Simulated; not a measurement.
The numbers below are computed, except where a source is named.
Correlation energies from several functionals, in hartree. Species: Ar3+ [Ne] 3s2 3p3; Rn [Rn]; Rn3+ [Hg] 6p3; Br2+ [Ar] 3d10 4s2 4p3; Am+ [Rn] 5f7 7s1. Level of theory: non-relativistic Kohn-Sham, exchange-only B88, spin-polarised, spherical densities, point nucleus (a radial shooting solver on a logarithmic mesh with Libxc functionals). Every spin shell is full or empty, so the densities are truly spherical. Functionals are evaluated on that one density, not self-consistently.

functional      Ar3+       Rn     Rn3+     Br2+      Am+
PW92         -1.2297  -8.9890  -8.8237  -3.0365  -9.9773
VWN5         -1.2361  -9.0245  -8.8596  -3.0511  -10.017
PZ           -1.2231  -8.9994  -8.8304  -3.0306  -9.9808
Wigner      -0.71115  -4.6449  -4.4456  -1.6898  -4.9837
Chachiyo     -1.2054  -8.8924  -8.7296  -2.9910  -9.8667
LYP         -0.62037  -4.6671  -4.5507  -1.6034  -5.1300
PW91        -0.62556  -5.7032  -5.5760  -1.7496  -6.3707
OP (B88)    -0.59334  -4.5769  -4.4628  -1.5425  -5.0425
revTPSS     -0.58346  -5.3638  -5.2307  -1.6345  -5.9882
SCAN        -0.56406  -5.3439  -5.2219  -1.6140  -6.0111
r2SCAN      -0.56965  -5.3641  -5.2407  -1.6269  -6.0227
Tao-Mo      -0.51793  -5.2011  -5.0812  -1.5363  -5.8320

Timing: 5 timed runs behind this needed 0.13 to 0.35 s of wall time each (median 0.31 s), on one thread (processor not recorded).
